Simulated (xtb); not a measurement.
diphosphane (H4P2), singlet, at a GFN2-xTB geometry.

Input for xtb:
```
$ xtb mol.xyz --gfn 0 --json

# file mol.xyz
6

P     -0.96539623    -0.47513455    -0.03279552
P      0.96539623     0.47513455     0.03279552
H     -1.49020664     0.30760915     0.99617880
H     -1.46238425     0.38946218    -1.00869367
H      1.46238425    -0.38946218     1.00869367
H      1.49020664    -0.30760915    -0.99617880
```

Task: What does this run give for the partial charges in atom order, HOMO-LUMO gap?

Result: 
The partial charges in atom order comes out as P1 0.06, P2 0.06, H3 -0.03, H4 -0.03, H5 -0.03, H6 -0.03 and the HOMO-LUMO gap is 4.11 eV.
